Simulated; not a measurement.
Problem. All-electron atom: Rg- in [Rn] 5f14 6d10 7s2. Calculated with a radial shooting solver on a logarithmic mesh with Libxc functionals: scalar-relativistic Kohn-Sham, PBEsol, spin-polarised, spherical densities, point nucleus; hard spherical wall at 3.5 bohr. Some entries of the table are withheld. Estimate them.

| orbital | occ. | eigenvalue (eV) | r(max) (bohr) |
|---|---|---|---|
| 1s | 2 | -188866.9 | 0.005328 |
| 2s | 2 | -38265.63 | (1) |
| 2p | 6 | -28697.61 | 0.03225 |
| 3s | 2 | (2) | 0.1004 |
| 3p | 6 | -7648.635 | 0.1093 |
| 3d | 10 | -6117.604 | 0.09051 |
| 4s | 2 | -2873.965 | 0.2229 |
| 4p | 6 | -2051.199 | (3) |
| 4d | 10 | -1468.682 | 0.2527 |
| 4f | 14 | -923.4476 | 0.2131 |
| 5s | 2 | -716.3523 | (4) |
| 5p | 6 | -444.0017 | 0.5110 |
| 5d | 10 | (5) | 0.5627 |
| 6s | 2 | -105.1285 | 0.8875 |
| 5f | 14 | -40.2759 | 0.6265 |
| 6p | 6 | -34.5489 | 1.089 |
| 7s | 2 | 13.2844 | 2.055 |
| 6d | 10 | 14.2188 | 1.474 |
| 7p | 0 | 31.5278 | 2.394 |
| 6f | 0 | 46.4598 | 2.295 |
| 7d | 0 | 58.4625 | 2.650 |

Solution. 
(1) 2s r(max) (bohr): 0.03466
(2) 3s eigenvalue (eV): -10198.40
(3) 4p r(max) (bohr): 0.2500
(4) 5s r(max) (bohr): 0.4449
(5) 5d eigenvalue (eV): -233.1202

Time and hardware: the calculation behind this took 0.41 s of wall time on one thread (processor not recorded).
